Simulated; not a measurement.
A short molecular-dynamics run on `[CH3][In]1[S][GeH2]1`.

```yaml
crystal:
  periodic: [false, false, false]
  atoms:
    - {symbol: C, position_ang: [-0.057003, 1.756418, -1.400469]}
    - {symbol: In, position_ang: [-0.177598, 0.098380, -0.074007]}
    - {symbol: S, position_ang: [1.770404, -1.113659, 0.867917]}
    - {symbol: Ge, position_ang: [-0.255195, -1.859208, 1.487513]}
    - {symbol: H, position_ang: [-0.521327, 1.491106, -2.350229]}
    - {symbol: H, position_ang: [-0.587595, 2.605402, -0.970031]}
    - {symbol: H, position_ang: [0.990625, 2.009676, -1.555935]}
    - {symbol: H, position_ang: [-0.593243, -3.282325, 1.008876]}
    - {symbol: H, position_ang: [-0.569057, -1.705809, 2.986365]}
basis:
  gaussian: {orbitals: def2-SVP}
hamiltonian: {xc: {name: revPBE}}
md: {timestep: 1 fs, n_steps: 30, ensemble: nvt_langevin, temperature: 300, initial_velocities: maxwell_boltzmann, friction: 0.01, seed: 554}
```

```sh
$ dft run in.yaml --threads 4 --pin off --events-out ev --progress --plain --max-ram 10444MiB
```

| step | time (fs) | potential energy (eV) | kinetic (eV) | T (K) | conserved (eV) |
| --- | --- | --- | --- | --- | --- |
| 0 | 0.0 | -73630.0804 | 0.3102 | 267 | – |
| 1 | 1.0 | -73630.0530 | 0.2564 | 220 | – |
| 2 | 2.0 | -73630.0313 | 0.2744 | 236 | – |
| 3 | 3.0 | -73630.0328 | 0.2982 | 256 | – |
| 4 | 4.0 | -73630.0423 | 0.3046 | 262 | – |
| 5 | 5.0 | -73630.0459 | 0.3132 | 269 | – |
| 6 | 6.0 | -73630.0394 | 0.2926 | 252 | – |
| 7 | 7.0 | -73630.0283 | 0.2879 | 247 | – |
| 8 | 8.0 | -73630.0135 | 0.2854 | 245 | – |
| 9 | 9.0 | -73629.9954 | 0.2623 | 225 | – |
| 10 | 10.0 | -73629.9792 | 0.2347 | 202 | – |
| 11 | 11.0 | -73629.9741 | 0.2229 | 192 | – |
| 12 | 12.0 | -73629.9832 | 0.2393 | 206 | – |
| 13 | 13.0 | -73630.0069 | 0.2390 | 205 | – |
| 14 | 14.0 | -73630.0382 | 0.2434 | 209 | – |
| 15 | 15.0 | -73630.0569 | 0.2560 | 220 | – |
| 16 | 16.0 | -73630.0532 | 0.2701 | 232 | – |
| 17 | 17.0 | -73630.0365 | 0.2624 | 226 | – |
| 18 | 18.0 | -73630.0256 | 0.2696 | 232 | – |
| 19 | 19.0 | -73630.0283 | 0.2569 | 221 | – |
| 20 | 20.0 | -73630.0393 | 0.2602 | 224 | – |
| 21 | 21.0 | -73630.0434 | 0.2830 | 243 | – |
| 22 | 22.0 | -73630.0329 | 0.2943 | 253 | – |
| 23 | 23.0 | -73630.0204 | 0.2764 | 238 | – |
| 24 | 24.0 | -73630.0178 | 0.2621 | 225 | – |
| 25 | 25.0 | -73630.0196 | 0.2645 | 227 | – |
| 26 | 26.0 | -73630.0094 | 0.2608 | 224 | – |
| 27 | 27.0 | -73629.9801 | 0.2583 | 222 | – |
| 28 | 28.0 | -73629.9436 | 0.2488 | 214 | – |
| 29 | 29.0 | -73629.9275 | 0.2105 | 181 | – |
| 30 | 30.0 | -73629.9445 | 0.2470 | 212 | – |

Velocities are drawn at the set temperature; a run this short doesn't reach equilibrium.

Frames (Å, forces in eV/Å):

```xyz
9
time=0.0 fs
C    -0.057    1.756   -1.400    0.027    0.023   -0.015
In   -0.178    0.098   -0.074   -0.484    0.113   -0.084
S     1.770   -1.114    0.868    0.951   -0.084    0.055
Ge   -0.255   -1.859    1.488   -0.385   -0.205    0.168
H    -0.521    1.491   -2.350   -0.254   -0.151   -0.516
H    -0.588    2.605   -0.970   -0.291    0.460    0.241
H     0.991    2.010   -1.556    0.571    0.143   -0.089
H    -0.593   -3.282    1.009   -0.070   -0.306   -0.077
H    -0.569   -1.706    2.986   -0.065    0.008    0.317
9
time=1.0 fs
C    -0.060    1.765   -1.404   -0.837   -0.085    0.075
In   -0.178    0.098   -0.073   -0.444    0.180   -0.175
S     1.771   -1.117    0.866    0.963   -0.051    0.042
Ge   -0.254   -1.860    1.488   -0.226    0.118   -0.017
H    -0.530    1.502   -2.358   -0.218   -0.102   -0.316
H    -0.601    2.607   -0.953   -0.158    0.271    0.098
H     0.966    2.023   -1.569    1.240    0.313   -0.145
H    -0.570   -3.262    1.002   -0.179   -0.652   -0.163
H    -0.560   -1.687    2.968   -0.140    0.009    0.602
9
time=2.0 fs
C    -0.064    1.774   -1.408   -1.289   -0.095    0.039
In   -0.179    0.099   -0.072   -0.403    0.241   -0.265
S     1.771   -1.120    0.864    0.968   -0.020    0.029
Ge   -0.253   -1.862    1.488   -0.115    0.328   -0.157
H    -0.542    1.514   -2.369   -0.115   -0.027   -0.026
H    -0.616    2.608   -0.934    0.002    0.074   -0.068
H     0.953    2.041   -1.582    1.402    0.369   -0.143
H    -0.549   -3.250    0.992   -0.253   -0.868   -0.203
H    -0.551   -1.668    2.956   -0.197   -0.002    0.793
9
time=3.0 fs
C    -0.070    1.785   -1.412   -1.125    0.021   -0.013
In   -0.179    0.099   -0.072   -0.358    0.300   -0.354
S     1.772   -1.123    0.862    0.963    0.008    0.017
Ge   -0.251   -1.864    1.489   -0.062    0.379   -0.243
H    -0.555    1.527   -2.379   -0.040    0.032    0.187
H    -0.632    2.609   -0.914    0.163   -0.088   -0.239
H     0.955    2.062   -1.597    0.973    0.279   -0.042
H    -0.532   -3.249    0.981   -0.285   -0.903   -0.177
H    -0.541   -1.648    2.951   -0.228   -0.029    0.862
9
time=4.0 fs
C    -0.076    1.796   -1.416   -0.632    0.189    0.000
In   -0.179    0.099   -0.071   -0.316    0.361   -0.444
S     1.773   -1.126    0.860    0.956    0.032    0.010
Ge   -0.250   -1.865    1.490   -0.071    0.300   -0.235
H    -0.565    1.542   -2.385   -0.027    0.048    0.256
H    -0.648    2.607   -0.894    0.289   -0.183   -0.378
H     0.963    2.087   -1.612    0.313    0.116    0.107
H    -0.515   -3.256    0.969   -0.285   -0.783   -0.093
H    -0.534   -1.630    2.954   -0.226   -0.080    0.777
9
time=5.0 fs
C    -0.082    1.807   -1.420   -0.072    0.336    0.045
In   -0.180    0.099   -0.071   -0.280    0.427   -0.535
S     1.773   -1.129    0.858    0.947    0.052    0.006
Ge   -0.249   -1.867    1.490   -0.128    0.135   -0.128
H    -0.573    1.560   -2.388   -0.043    0.029    0.238
H    -0.664    2.604   -0.879    0.374   -0.210   -0.462
H     0.973    2.115   -1.623   -0.341   -0.064    0.254
H    -0.501   -3.271    0.956   -0.263   -0.554    0.030
H    -0.531   -1.614    2.966   -0.193   -0.152    0.551
9
time=6.0 fs
C    -0.089    1.819   -1.424    0.415    0.374    0.095
In   -0.180    0.099   -0.070   -0.250    0.494   -0.616
S     1.775   -1.132    0.856    0.928    0.066    0.003
Ge   -0.248   -1.869    1.491   -0.206   -0.094    0.000
H    -0.583    1.579   -2.388   -0.061   -0.014    0.153
H    -0.678    2.600   -0.871    0.385   -0.134   -0.446
H     0.980    2.141   -1.632   -0.838   -0.214    0.357
H    -0.492   -3.292    0.946   -0.225   -0.246    0.176
H    -0.529   -1.599    2.981   -0.148   -0.230    0.277
9
time=7.0 fs
C    -0.095    1.831   -1.427    0.689    0.243    0.088
In   -0.180    0.099   -0.070   -0.226    0.554   -0.686
S     1.777   -1.135    0.854    0.903    0.071    0.004
Ge   -0.246   -1.871    1.492   -0.282   -0.346    0.096
H    -0.598    1.598   -2.386   -0.058   -0.058    0.080
H    -0.686    2.595   -0.867    0.287    0.048   -0.325
H     0.977    2.165   -1.638   -1.031   -0.297    0.390
H    -0.487   -3.316    0.937   -0.178    0.089    0.327
H    -0.528   -1.585    2.997   -0.104   -0.304    0.026
9
time=8.0 fs
C    -0.101    1.842   -1.430    0.766   -0.004    0.093
In   -0.180    0.099   -0.069   -0.207    0.611   -0.748
S     1.779   -1.137    0.852    0.873    0.070    0.008
Ge   -0.245   -1.873    1.494   -0.351   -0.566    0.191
H    -0.613    1.615   -2.383   -0.064   -0.107   -0.016
H    -0.692    2.588   -0.867    0.130    0.282   -0.143
H     0.965    2.187   -1.642   -0.956   -0.309    0.368
H    -0.486   -3.342    0.931   -0.131    0.397    0.459
H    -0.529   -1.572    3.014   -0.060   -0.374   -0.212
9
time=9.0 fs
C    -0.107    1.854   -1.434    0.680   -0.344    0.155
In   -0.180    0.099   -0.069   -0.192    0.667   -0.801
S     1.781   -1.139    0.851    0.840    0.066    0.013
Ge   -0.243   -1.875    1.495   -0.400   -0.713    0.267
H    -0.627    1.631   -2.377   -0.100   -0.173   -0.174
H    -0.699    2.583   -0.872   -0.065    0.547    0.088
H     0.944    2.206   -1.642   -0.646   -0.242    0.296
H    -0.487   -3.364    0.927   -0.094    0.620    0.552
H    -0.531   -1.562    3.027   -0.023   -0.428   -0.396
9
time=10.0 fs
C    -0.112    1.865   -1.436    0.352   -0.709    0.204
In   -0.180    0.099   -0.068   -0.176    0.707   -0.836
S     1.783   -1.141    0.849    0.801    0.063    0.018
Ge   -0.242   -1.877    1.496   -0.419   -0.796    0.268
H    -0.638    1.646   -2.374   -0.110   -0.225   -0.265
H    -0.709    2.579   -0.877   -0.233    0.756    0.288
H     0.919    2.223   -1.639   -0.144   -0.102    0.191
H    -0.490   -3.378    0.926   -0.068    0.752    0.600
H    -0.534   -1.559    3.033   -0.003   -0.448   -0.467
9
time=11.0 fs
C    -0.117    1.875   -1.437   -0.227   -0.904    0.343
In   -0.180    0.100   -0.069   -0.161    0.730   -0.851
S     1.786   -1.144    0.848    0.757    0.063    0.020
Ge   -0.241   -1.880    1.498   -0.415   -0.803    0.249
H    -0.648    1.660   -2.373   -0.085   -0.258   -0.289
H    -0.723    2.582   -0.879   -0.242    0.752    0.332
H     0.893    2.241   -1.633    0.418    0.072    0.074
H    -0.493   -3.385    0.933   -0.054    0.785    0.594
H    -0.537   -1.563    3.034    0.009   -0.438   -0.472
9
time=12.0 fs
C    -0.122    1.883   -1.439   -0.896   -0.912    0.554
In   -0.180    0.100   -0.069   -0.147    0.746   -0.853
S     1.788   -1.146    0.847    0.714    0.066    0.021
Ge   -0.239   -1.882    1.499   -0.392   -0.718    0.241
H    -0.658    1.671   -2.374   -0.025   -0.266   -0.259
H    -0.738    2.592   -0.881   -0.117    0.563    0.239
H     0.871    2.259   -1.626    0.906    0.222   -0.041
H    -0.496   -3.383    0.949   -0.058    0.705    0.533
H    -0.542   -1.573    3.033    0.014   -0.406   -0.435
9
time=13.0 fs
C    -0.127    1.891   -1.440   -1.310   -0.746    0.700
In   -0.179    0.101   -0.069   -0.137    0.759   -0.843
S     1.791   -1.149    0.846    0.672    0.069    0.020
Ge   -0.237   -1.885    1.500   -0.345   -0.562    0.210
H    -0.670    1.679   -2.376    0.075   -0.241   -0.162
H    -0.752    2.608   -0.880    0.073    0.288    0.078
H     0.859    2.277   -1.620    1.037    0.251   -0.099
H    -0.498   -3.374    0.970   -0.075    0.533    0.430
H    -0.546   -1.586    3.026    0.010   -0.351   -0.334
9
time=14.0 fs
C    -0.134    1.896   -1.440   -1.271   -0.399    0.732
In   -0.179    0.101   -0.070   -0.133    0.761   -0.816
S     1.794   -1.152    0.845    0.632    0.076    0.018
Ge   -0.235   -1.888    1.501   -0.286   -0.374    0.153
H    -0.682    1.681   -2.378    0.194   -0.198   -0.039
H    -0.766    2.628   -0.883    0.274   -0.001   -0.086
H     0.860    2.294   -1.615    0.693    0.104   -0.080
H    -0.500   -3.363    0.992   -0.101    0.310    0.306
H    -0.551   -1.605    3.017   -0.002   -0.279   -0.188
9
time=15.0 fs
C    -0.141    1.900   -1.441   -0.942    0.018    0.715
In   -0.179    0.102   -0.071   -0.131    0.751   -0.777
S     1.797   -1.154    0.845    0.593    0.085    0.016
Ge   -0.233   -1.891    1.502   -0.220   -0.161    0.082
H    -0.692    1.681   -2.381    0.298   -0.160    0.047
H    -0.778    2.649   -0.889    0.421   -0.247   -0.197
H     0.868    2.312   -1.609    0.129   -0.143   -0.037
H    -0.502   -3.352    1.016   -0.133    0.047    0.160
H    -0.559   -1.629    3.006   -0.016   -0.190   -0.010
9
time=16.0 fs
C    -0.148    1.904   -1.441   -0.539    0.339    0.610
In   -0.178    0.102   -0.072   -0.130    0.740   -0.736
S     1.800   -1.157    0.845    0.550    0.092    0.014
Ge   -0.232   -1.894    1.502   -0.139    0.074   -0.016
H    -0.702    1.682   -2.384    0.396   -0.130    0.140
H    -0.784    2.667   -0.898    0.467   -0.388   -0.219
H     0.875    2.329   -1.606   -0.398   -0.390    0.000
H    -0.506   -3.339    1.043   -0.168   -0.253   -0.005
H    -0.567   -1.659    2.994   -0.039   -0.085    0.212
9
time=17.0 fs
C    -0.157    1.908   -1.439   -0.142    0.499    0.439
In   -0.178    0.103   -0.073   -0.124    0.725   -0.691
S     1.803   -1.159    0.845    0.502    0.097    0.011
Ge   -0.230   -1.897    1.503   -0.057    0.280   -0.133
H    -0.708    1.685   -2.387    0.445   -0.113    0.215
H    -0.785    2.682   -0.908    0.398   -0.408   -0.159
H     0.879    2.343   -1.605   -0.758   -0.578    0.036
H    -0.513   -3.330    1.068   -0.197   -0.525   -0.160
H    -0.572   -1.693    2.983   -0.066    0.023    0.444
9
time=18.0 fs
C    -0.165    1.911   -1.437    0.230    0.500    0.322
In   -0.178    0.103   -0.074   -0.116    0.697   -0.640
S     1.807   -1.162    0.845    0.447    0.100    0.008
Ge   -0.228   -1.900    1.504   -0.006    0.399   -0.220
H    -0.708    1.688   -2.388    0.394   -0.126    0.184
H    -0.779    2.694   -0.917    0.222   -0.314   -0.036
H     0.874    2.353   -1.604   -0.887   -0.681    0.056
H    -0.523   -3.327    1.092   -0.206   -0.690   -0.280
H    -0.578   -1.729    2.977   -0.078    0.116    0.606
9
time=19.0 fs
C    -0.174    1.914   -1.435    0.455    0.351    0.306
In   -0.178    0.104   -0.075   -0.105    0.663   -0.586
S     1.811   -1.165    0.846    0.384    0.099    0.007
Ge   -0.227   -1.903    1.505    0.004    0.398   -0.275
H    -0.705    1.691   -2.386    0.270   -0.163    0.052
H    -0.773    2.701   -0.925    0.006   -0.156    0.111
H     0.862    2.355   -1.604   -0.757   -0.670    0.050
H    -0.535   -3.332    1.112   -0.185   -0.711   -0.352
H    -0.584   -1.762    2.976   -0.071    0.189    0.686
9
time=20.0 fs
C    -0.182    1.918   -1.433    0.438    0.051    0.354
In   -0.178    0.105   -0.076   -0.091    0.630   -0.533
S     1.815   -1.167    0.846    0.316    0.097    0.006
Ge   -0.225   -1.905    1.505   -0.023    0.282   -0.299
H    -0.700    1.691   -2.381    0.118   -0.200   -0.110
H    -0.766    2.707   -0.930   -0.221    0.034    0.260
H     0.840    2.352   -1.604   -0.349   -0.536    0.006
H    -0.548   -3.343    1.128   -0.138   -0.600   -0.376
H    -0.590   -1.792    2.978   -0.051    0.242    0.691
9
time=21.0 fs
C    -0.190    1.923   -1.431    0.174   -0.364    0.408
In   -0.178    0.105   -0.078   -0.076    0.597   -0.482
S     1.819   -1.170    0.846    0.246    0.095    0.004
Ge   -0.224   -1.908    1.506   -0.089    0.092   -0.256
H    -0.695    1.689   -2.379   -0.021   -0.221   -0.222
H    -0.761    2.711   -0.934   -0.437    0.223    0.387
H     0.814    2.344   -1.603    0.284   -0.301   -0.072
H    -0.562   -3.359    1.140   -0.072   -0.400   -0.370
H    -0.596   -1.820    2.985   -0.010    0.279    0.602
9
time=22.0 fs
C    -0.199    1.927   -1.428   -0.223   -0.747    0.476
In   -0.179    0.106   -0.079   -0.062    0.561   -0.428
S     1.824   -1.173    0.848    0.177    0.092   -0.001
Ge   -0.222   -1.911    1.506   -0.180   -0.097   -0.121
H    -0.690    1.684   -2.378   -0.134   -0.221   -0.280
H    -0.762    2.716   -0.934   -0.563    0.335    0.443
H     0.790    2.331   -1.602    0.935   -0.035   -0.149
H    -0.578   -3.375    1.150   -0.001   -0.197   -0.361
H    -0.600   -1.848    2.997    0.051    0.309    0.422
9
time=23.0 fs
C    -0.208    1.932   -1.426   -0.564   -0.939    0.494
In   -0.179    0.107   -0.081   -0.052    0.522   -0.372
S     1.829   -1.175    0.849    0.112    0.090   -0.009
Ge   -0.221   -1.914    1.506   -0.282   -0.272    0.061
H    -0.687    1.677   -2.379   -0.189   -0.189   -0.232
H    -0.769    2.723   -0.932   -0.549    0.306    0.392
H     0.776    2.318   -1.603    1.335    0.152   -0.181
H    -0.594   -3.390    1.158    0.068   -0.006   -0.351
H    -0.604   -1.876    3.013    0.121    0.337    0.197
9
time=24.0 fs
C    -0.216    1.935   -1.423   -0.660   -0.879    0.451
In   -0.180    0.107   -0.082   -0.042    0.473   -0.315
S     1.834   -1.178    0.850    0.043    0.087   -0.015
Ge   -0.220   -1.917    1.506   -0.374   -0.451    0.209
H    -0.684    1.671   -2.384   -0.194   -0.127   -0.095
H    -0.780    2.731   -0.925   -0.407    0.145    0.240
H     0.773    2.305   -1.604    1.314    0.200   -0.139
H    -0.610   -3.406    1.163    0.139    0.190   -0.333
H    -0.606   -1.900    3.029    0.182    0.362   -0.003
9
time=25.0 fs
C    -0.225    1.938   -1.421   -0.463   -0.655    0.337
In   -0.180    0.108   -0.084   -0.030    0.411   -0.256
S     1.839   -1.180    0.850   -0.030    0.084   -0.023
Ge   -0.218   -1.920    1.506   -0.448   -0.619    0.324
H    -0.684    1.663   -2.390   -0.158   -0.038    0.100
H    -0.795    2.737   -0.913   -0.195   -0.073    0.032
H     0.781    2.294   -1.604    0.886    0.127   -0.034
H    -0.626   -3.422    1.169    0.209    0.377   -0.315
H    -0.605   -1.920    3.043    0.229    0.386   -0.166
9
time=26.0 fs
C    -0.234    1.940   -1.417   -0.005   -0.380    0.186
In   -0.181    0.109   -0.086   -0.013    0.344   -0.192
S     1.844   -1.183    0.850   -0.091    0.081   -0.036
Ge   -0.217   -1.922    1.506   -0.511   -0.751    0.446
H    -0.686    1.652   -2.393   -0.115    0.069    0.291
H    -0.810    2.741   -0.897    0.016   -0.277   -0.183
H     0.797    2.286   -1.606    0.185   -0.020    0.112
H    -0.641   -3.437    1.175    0.269    0.529   -0.301
H    -0.599   -1.936    3.057    0.266    0.404   -0.323
9
time=27.0 fs
C    -0.242    1.943   -1.412    0.591   -0.166    0.046
In   -0.181    0.111   -0.088    0.005    0.274   -0.124
S     1.848   -1.185    0.851   -0.143    0.081   -0.053
Ge   -0.215   -1.925    1.505   -0.553   -0.816    0.563
H    -0.690    1.640   -2.391   -0.101    0.156    0.398
H    -0.824    2.741   -0.881    0.169   -0.392   -0.339
H     0.816    2.280   -1.610   -0.570   -0.171    0.266
H    -0.654   -3.446    1.180    0.311    0.621   -0.295
H    -0.590   -1.945    3.070    0.291    0.413   -0.462
9
time=28.0 fs
C    -0.250    1.946   -1.407    1.134   -0.091   -0.045
In   -0.181    0.112   -0.090    0.024    0.205   -0.055
S     1.852   -1.187    0.851   -0.191    0.083   -0.073
Ge   -0.213   -1.928    1.504   -0.559   -0.790    0.653
H    -0.694    1.632   -2.384   -0.125    0.204    0.398
H    -0.836    2.740   -0.868    0.247   -0.398   -0.412
H     0.833    2.274   -1.614   -1.160   -0.257    0.395
H    -0.665   -3.448    1.184    0.330    0.630   -0.300
H    -0.579   -1.951    3.080    0.300    0.414   -0.562
9
time=29.0 fs
C    -0.257    1.950   -1.401    1.475   -0.208   -0.127
In   -0.182    0.113   -0.092    0.044    0.140    0.013
S     1.856   -1.189    0.851   -0.240    0.085   -0.092
Ge   -0.212   -1.931    1.504   -0.514   -0.672    0.680
H    -0.697    1.625   -2.375   -0.170    0.225    0.349
H    -0.845    2.733   -0.858    0.227   -0.283   -0.389
H     0.839    2.266   -1.616   -1.430   -0.249    0.472
H    -0.672   -3.442    1.183    0.320    0.556   -0.314
H    -0.565   -1.952    3.085    0.289    0.406   -0.592
9
time=30.0 fs
C    -0.262    1.954   -1.395    1.565   -0.480   -0.230
In   -0.182    0.114   -0.094    0.065    0.072    0.079
S     1.860   -1.192    0.851   -0.291    0.089   -0.113
Ge   -0.210   -1.935    1.503   -0.417   -0.468    0.643
H    -0.701    1.622   -2.364   -0.209    0.223    0.291
H    -0.850    2.724   -0.852    0.118   -0.067   -0.270
H     0.833    2.258   -1.615   -1.367   -0.163    0.484
H    -0.675   -3.429    1.181    0.281    0.406   -0.337
H    -0.546   -1.947    3.082    0.255    0.388   -0.546
```

It took 26 s on 4 threads of an Intel Xeon Platinum 8488C on a shared host, with 0.49 GiB of host memory at the peak.
